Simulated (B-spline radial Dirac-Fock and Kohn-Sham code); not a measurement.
# EELS cross sections of the Tc M2 (3p1/2) edge

System: the Tc atom in the configuration 1s2 2s2 2p6 3s2 3p6 3d10 4s2 4p6 4d5 5s2. Calculated with a radial finite-basis atomic code, using the first Born approximation with generalised oscillator strengths from a Dirac-Hartree-Slater potential (longitudinal and transverse terms; continuum final states only, so no white lines or fine structure). The edge is taken at 447.6 eV (tabulated value).

Generalised oscillator strength df/dE of the whole subshell in 10⁻³ per eV, against momentum transfer:

| q (1/a₀) | 6 eV above | 20 eV above | 40 eV above | 125 eV above |
| --- | --- | --- | --- | --- |
| 0.0400 | 1.40 | 1.62 | 1.59 | 1.46 |
| 0.0527 | 1.40 | 1.62 | 1.59 | 1.46 |
| 0.0695 | 1.40 | 1.62 | 1.59 | 1.46 |
| 0.0916 | 1.40 | 1.62 | 1.59 | 1.46 |
| 0.121 | 1.40 | 1.62 | 1.59 | 1.46 |
| 0.159 | 1.40 | 1.62 | 1.59 | 1.47 |
| 0.210 | 1.39 | 1.62 | 1.59 | 1.47 |
| 0.277 | 1.39 | 1.62 | 1.60 | 1.47 |
| 0.365 | 1.38 | 1.61 | 1.60 | 1.48 |
| 0.481 | 1.37 | 1.61 | 1.61 | 1.49 |
| 0.634 | 1.35 | 1.59 | 1.63 | 1.52 |
| 0.836 | 1.31 | 1.57 | 1.66 | 1.56 |
| 1.10 | 1.25 | 1.54 | 1.71 | 1.62 |
| 1.45 | 1.16 | 1.48 | 1.77 | 1.72 |
| 1.91 | 1.05 | 1.38 | 1.82 | 1.86 |
| 2.52 | 0.909 | 1.25 | 1.83 | 2.01 |
| 3.33 | 0.779 | 1.08 | 1.70 | 2.07 |
| 4.39 | 0.648 | 0.868 | 1.37 | 1.87 |
| 5.78 | 0.463 | 0.602 | 0.890 | 1.31 |
| 7.62 | 0.246 | 0.310 | 0.423 | 0.643 |
| 10.0 | 0.0928 | 0.111 | 0.140 | 0.210 |
| 13.2 | 0.0232 | 0.0276 | 0.0322 | 0.0456 |
| 17.5 | 0.00366 | 0.00458 | 0.00499 | 0.00661 |
| 23.0 | 0.000599 | 0.000670 | 0.000707 | 0.000869 |
| 30.3 | 0.000175 | 0.000187 | 0.000196 | 0.000233 |
| 40.0 | 5.01e-05 | 5.26e-05 | 5.53e-05 | 6.61e-05 |

As q goes to zero the values tend to the optical oscillator strength. At 125 eV above the edge the largest value on this grid is at q = 3.33 per a₀; a free electron at rest would take up the loss of 573 eV at q = 6.49 per a₀, where the Bethe ridge forms once the loss is well above the edge energy.
